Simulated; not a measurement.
A nudged elastic band was laid between two geometries of FH5Si2 + H2O (11 atoms, charge 0, multiplicity 1).

These are results of an electronic-structure code, RKS BHLYP-D4/cc-pVDZ, not measurements.

```json
{"movable images": "9", "climbing image": "yes", "spring": "5.0 eV/Å²", "optimiser": "quadratic models (default)", "start path": "through a guess of the saddle point", "force threshold": "0.05 eV/Å", "iteration limit": "60", "end points": "relaxed"}
```

Image 0:

```xyz
11
Properties=species:S:1:pos:R:3
Si 0.078 -0.658 -1.019
F 0.679 0.764 -1.635
H 0.708 -1.724 -1.842
H -1.382 -0.676 -1.269
Si 0.684 -0.885 1.235
H -0.343 2.098 -0.465
O -1.035 1.900 0.170
H 0.438 0.351 2.010
H -0.110 -2.009 1.805
H 2.124 -1.252 1.315
H -1.842 2.091 -0.306
```

Image 10:

```xyz
11
Properties=species:S:1:pos:R:3
Si -0.716 -0.557 -0.715
F 0.977 2.118 0.517
H -0.282 -1.373 -1.881
H -2.127 -0.916 -0.407
Si 0.694 -0.841 1.138
H 0.369 1.948 -0.171
O -0.654 1.094 -1.149
H 0.221 -0.040 2.290
H 0.593 -2.288 1.485
H 2.099 -0.531 0.788
H -1.173 1.387 -1.896
```

Question: Which bonds break or form, and what moves?

Answer: Bonds broken: Si1–F2, H6–O7. Bonds formed: Si1–O7, F2–H6. FH5Si2 + H2O becomes FH + H6OSi2.

Question: Give the energies along the band, and the barrier.

Answer: The run converged. The highest image is number 4 of 0 to 10, 27.8 kcal/mol above the first end and 23.5 kcal/mol above the last; the last end lies 4.4 kcal/mol above the first. A vibrational analysis at the climbing image gives one clearly imaginary mode, 552i cm⁻¹: a first-order saddle point. The orbitals stay closed-shell, which can raise the energy where a bond breaks towards radicals; this wasn't checked here.

| image | path coordinate (Å) | energy (kcal/mol) | Si1–F2 (Å) | H6–O7 (Å) | Si1–O7 (Å) |
| --- | --- | --- | --- | --- | --- |
| 0 | 0.00 | 0.0 | 1.66 | 0.96 | 3.03 |
| 1 | 0.81 | 0.9 | 1.66 | 0.96 | 3.10 |
| 2 | 1.61 | 5.1 | 1.67 | 0.96 | 2.94 |
| 3 | 2.41 | 18.5 | 1.72 | 0.96 | 2.33 |
| 4 | 3.22 | 27.8 | 2.03 | 1.07 | 1.88 |
| 5 | 3.74 | 13.5 | 2.43 | 1.43 | 1.76 |
| 6 | 4.26 | 5.9 | 2.89 | 1.63 | 1.72 |
| 7 | 4.78 | 4.9 | 3.12 | 1.66 | 1.71 |
| 8 | 5.31 | 4.6 | 3.26 | 1.66 | 1.71 |
| 9 | 5.83 | 4.4 | 3.36 | 1.65 | 1.71 |
| 10 | 6.35 | 4.4 | 3.40 | 1.65 | 1.71 |

Question: What is the geometry of the highest image?

Answer: 
```xyz
11
Properties=species:S:1:pos:R:3
Si -0.366 -0.300 -0.664
F 1.115 1.088 -0.696
H 0.097 -0.697 -2.011
H -1.762 -0.866 -0.615
Si 0.725 -0.959 1.292
H -0.003 1.746 -0.681
O -1.029 1.457 -0.565
H 0.570 0.152 2.267
H 0.127 -2.189 1.881
H 2.167 -1.190 1.031
H -1.642 1.756 -1.239
```

Question: What are the harmonic wavenumbers there?

Answer: 552i, 113, 133, 159, 424, 440, 453, 520, 562, 599, 666, 730, 769, 887, 934, 970, 983, 1071, 1106, 1375, 2148, 2253, 2261, 2282, 2290, 2346, 3960 cm⁻¹.

Run time: 2.7 min on 2 threads of AMD EPYC 9R45 96-Core Processor (Zen 5), with other jobs on the host, peak memory 0.23 GiB.
